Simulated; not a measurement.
A set of 12 reactions (redistribution), with CCSD(T)/CBS values in kJ/mol:

```csv
reaction,ΔE
`B[Se][AlH][CH3]` + `CC(=N)[SeH]` → `[CH3][AlH][C](=N)[SeH]` + `B[Se]C`,144.1
`C[N](C)[Ge]([F])([F])[F]` + `[AlH2][Br]` → `[F][Ge]([F])([F])[Br]` + `C[N](C)[AlH2]`,37.0
`C[CH2][Al]([F])[SiH3]` + `C[O][Al]([OH])[F]` → `C[O][Al]([OH])[SiH3]` + `C[CH2][Al]([F])[F]`,-14.1
`C=C([SeH])B[SiH3]` + `BO[SiH3]` → `BOB[SiH3]` + `C=C([SiH3])[SeH]`,2.1
`F[Si@H]1N[C@@H]1[SiH3]` + `[F][Hf]([F])([SH])[Cl]` → `[SiH3][C@@H]1N[Si@H]1Cl` + `[F][Hf]([F])([F])[SH]`,24.3
`O=C=NB(Cl)Cl` + `ClB[SeH]` → `ClB(Cl)[SeH]` + `O=C=NBCl`,1.4
`[OH][Ti]([F])([F])[Br]` + `[NH2][SnH2][Br]` → `[F][Ti]([F])([Br])[Br]` + `[NH2][SnH2][OH]`,68.6
`BC(C)CO` + `B[S][AlH2]` → `BSB` + `C[CH]([AlH2])CO`,59.2
`[F][Nb]([F])(=[S])[Cl]` + `[CH3][Sc]([CH3])[NH2]` → `[NH2][Nb]([F])(=[S])[Cl]` + `[CH3][Sc]([CH3])[F]`,-71.5
`OC[SiH2]O[SiH3]` + `BC=O` → `O=C[SiH2]O[SiH3]` + `BCO`,-5.9
`F[SiH](Cl)O[SiH3]` + `C[SiH2][SiH2]S` → `C[SiH2][SiH](F)Cl` + `[SiH3]O[SiH2]S`,26.2
`C=N[SiH2][GeH3]` + `BSCN` → `BS[CH2][GeH3]` + `C=N[SiH2]N`,-108.3
```

Isolated molecules relaxed with PBE0-D4/def2-TZVP; ΔE leaves out vibrations. CCSD(T)/CBS is the MP2 limit (def2-TZVPP, def2-QZVPP) plus CCSD(T) − MP2 in def2-TZVPP, frozen cores. This one scheme is used for every species. DFT in def2-TZVPP. B3LYP here is the variant with VWN-RPA as its local correlation; programs differ in this. def2 core potentials past Kr. For Br, Ge, Hf, Nb, Sc, Se, Sn, Ti outer-core shells are correlated without core-valence functions, which leaves a few kJ/mol of doubt a bond. Scalar relativity is left out up to krypton. One conformer a species, not always the lowest. Close contacts that the SMILES don't draw, and that count in the energies: H···Al 1.94 Å in `B[Se][AlH][CH3]`; O···B 1.76 Å in `BC(C)CO`; O···B 1.68 Å in `BCO`.

Task: Give the mean, mean absolute and largest difference (level minus CCSD(T)/CBS, kJ/mol) for: PBE-D4, PBE0-D4, B3LYP-D4, ωB97X-V, B2PLYP, PBE, r2SCAN, PBE0, HF/def2-TZVPP, SCS-MP2/def2-TZVPP, CCSD/def2-TZVPP, CCSD(T)/def2-TZVPP, MP2/def2-QZVPP, CCSD/CBS(def2). (Estimate.)

Result: the program gave:
```csv
level,mean,mean absolute,largest
PBE-D4,-0.7,6.5,22.5
PBE0-D4,1.3,4.6,16.7
B3LYP-D4,-1.6,5.5,-15.1
ωB97X-V,0.2,4.0,11.2
B2PLYP,-1.9,3.4,-10.2
PBE,-0.7,7.0,23.6
r2SCAN,1.0,3.7,-12.5
PBE0,1.3,5.0,17.6
HF/def2-TZVPP,2.4,8.4,26.9
SCS-MP2/def2-TZVPP,-1.9,2.2,-5.9
CCSD/def2-TZVPP,0.3,2.2,7.7
CCSD(T)/def2-TZVPP,-0.6,1.9,-5.2
MP2/def2-QZVPP,-1.5,3.0,-9.8
CCSD/CBS(def2),0.8,1.8,9.2
```

The largest T1 diagnostic in the set is 0.023, for `[NH2][Nb]([F])(=[S])[Cl]` (customary mark 0.02).

CCSD(T)/CBS is a level of theory with its own doubt, and the functionals carry their triple-zeta basis error, so these figures describe this set and don't rank the functionals.

Wall-clock times of runs on species here (4 to 14 atoms): PBE-D4/def2-TZVPP single point (48 runs), 0.95 to 11 s each on 2 to 8 threads, plus one NVIDIA H100 GPU for one of the runs; wB97X-V/def2-TZVPP single point (48 runs), 2.8 to 15 s each on 2 to 8 threads, plus one NVIDIA H100 GPU for one of the runs; CCSD(T)/def2-QZVPP single point (4 runs), 6.5 to 19 s each on one NVIDIA H100 GPU, with 2 threads; PBE0-D4/def2-TZVP vibrational analysis (36 runs), 25 s to 5.2 min each on 2 to 8 threads, plus one NVIDIA H100 GPU for 2 of the runs. They ran on various AMD EPYC, Arm Neoverse and Intel Xeon processors (where recorded). Some hosts and some GPUs were shared, so the times are rough. The program was a development build.
